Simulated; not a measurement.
```yaml
crystal:
  periodic: [false, false, false]
  atoms:
    - {symbol: N, position_ang: [0.046603, 2.300287, -0.793109]}
    - {symbol: C, position_ang: [0.023744, 1.039465, -0.356470]}
    - {symbol: C, position_ang: [-0.017904, -0.089515, 0.084301]}
    - {symbol: Si, position_ang: [-0.075892, -1.771459, 0.737025]}
    - {symbol: H, position_ang: [0.957363, 2.721901, -0.890540]}
    - {symbol: H, position_ang: [-0.580754, 2.521217, -1.550956]}
    - {symbol: H, position_ang: [1.304106, -2.311318, 0.850058]}
    - {symbol: H, position_ang: [-0.859378, -2.641109, -0.178789]}
    - {symbol: H, position_ang: [-0.709286, -1.815668, 2.081280]}
basis:
  gaussian: {orbitals: 6-31G, final_grid: {core_spheres: 8, valence_spheres: 7, degree: 23}, point_charges: [{charge: -1.00, position_ang: [4.473, 0.251, 0.555]}]}
total_charge: 1
magnetization: {spin_polarized: false, initial_magnetization: 1}
hamiltonian: {xc: {name: BHLYP}, dispersion: d3bj}
accuracy: high
output: {forces: true}
```

```sh
$ dft run in.yaml --threads 2 --pin off --events-out ev --progress --plain --max-ram 4352MiB
```

It prints (some lines left out):

```
Functional definition: BHLYP
1249 factors; integrals over basis functions are off by at most 3.6e-9 eV
mean field evaluation 1: about -11502.4888 eV, gradient 4.9e1 eV
mean field evaluation 2: about -11502.4946 eV, gradient 4.9e1 eV
mean field evaluation 4: about -11510.0073 eV, gradient 1.1e1 eV
mean field evaluation 8: about -11510.4343 eV, gradient 1.5e-1 eV
mean field evaluation 16: about -11510.4339 eV, gradient 2.1e-4 eV
mean field -11510.43386284 eV, -423.0006424070 hartree, gradient 7.9e-8 eV, S^2 0.750000; 4 other end points of the search recorded, 0 dependent functions left out
reference -11510.43388407 eV, -423.0006431872 hartree; 19, 18 occupied and 31, 32 virtual orbitals, 1249 factors
Total energy: -11510.65430528 eV, -423.0087435172 hartree
Atom 0 at     0.046603     2.300287    -0.793109 Å, force     0.668803    -3.411720    -0.658658 eV/Å
Atom 1 at     0.023744     1.039465    -0.356470 Å, force     0.005313     5.129433    -1.389160 eV/Å
Atom 2 at    -0.017904    -0.089515     0.084301 Å, force    -0.195802    -1.172558     0.611647 eV/Å
Atom 3 at    -0.075892    -1.771459     0.737025 Å, force     0.588405    -2.538757     0.797035 eV/Å
Atom 4 at     0.957363     2.721901    -0.890540 Å, force     0.240787     0.498338     0.685761 eV/Å
Atom 5 at    -0.580754     2.521217    -1.550956 Å, force    -0.467714     0.423045     0.339708 eV/Å
Atom 6 at     1.304106    -2.311318     0.850058 Å, force    -0.040663     0.284912    -0.084648 eV/Å
Atom 7 at    -0.859378    -2.641109    -0.178789 Å, force    -0.133599     0.300467    -0.135262 eV/Å
Atom 8 at    -0.709286    -1.815668     2.081280 Å, force    -0.121573     0.419207    -0.047209 eV/Å
Dipole moment:     0.289110     0.937353    -0.551094 e Å
```

Hardware: 2 threads of an Arm Neoverse V1 on a shared host. Wall time 2.6 s, peak host memory 0.41 GiB.
